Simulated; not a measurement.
Basis sets compared for trans-Co(H2O)2(malonaldehydate)2 (C6H10CoO6). Charge 0, multiplicity 4. Geometry PBE-D4/def2-SVP. The program on 2 threads of AMD EPYC 7R13 on a shared host and a share (18 GiB) of an NVIDIA H100 80GB HBM3; times are rough, and most runs start from earlier orbitals.

```xyz
23

C    -1.1104    0.1124    2.7113
C    -0.7827   -1.2351    2.9703
C     0.0393   -2.0146    2.1297
C     1.1098   -0.1127   -2.7107
C     0.7795    1.2338   -2.9718
C    -0.0418    2.0137   -2.1310
Co    0.0015    0.0014    0.0014
O     1.9208    0.8489    0.6676
O    -1.9179   -0.8472   -0.6665
O    -0.7708    0.8026    1.6955
O     0.5598   -1.6594    1.0222
O     0.7737   -0.8012   -1.6926
O    -0.5589    1.6600   -1.0213
H     2.2559    0.0193    1.0665
H     1.5525    1.3360    1.4335
H    -1.5464   -1.3345   -1.4307
H    -2.2508   -0.0174   -1.0671
H    -1.7176    0.6426    3.4885
H    -1.1477   -1.6878    3.9040
H     0.2803   -3.0508    2.4792
H     1.7163   -0.6435   -3.4881
H     1.1413    1.6849   -3.9074
H    -0.2857    3.0486   -2.4823
```

Single mean-field runs in def2-TZVP are fitted with def2-universal-jkfit. Another isomer (quartet) lies 0.14 eV lower at PBE0-D4/def2-TZVP; other spin states weren't run for this one.

Binding counts from free atoms (C triplet, Co quartet, O triplet, H doublet) in the same basis, without a counterpoise term.

```
           level  functions  energy (Eh)  HOMO (eV)  LUMO (eV)  binding per atom (eV)  wall time
 PBE-D4/def2-SVP        249   -2067.2095      -3.77      -3.20                   4.69      4.1 s
PBE0-D4/def2-SVP        249   -2067.2266      -6.17      -1.18                   4.52      4.7 s
```

Estimate the rows for PBE-D4/def2-TZVP (with forces), PBE0-D4/def2-TZVP.


| level | functions | energy (Eh) | HOMO (eV) | LUMO (eV) | binding per atom (eV) | wall time |
| --- | --- | --- | --- | --- | --- | --- |
| PBE-D4/def2-TZVP (with forces) | 477 | -2068.1876 | -4.12 | -3.58 | 4.58 | 14 s |
| PBE0-D4/def2-TZVP | 477 | -2068.1904 | -6.33 | -1.38 | 4.43 | 13 s |
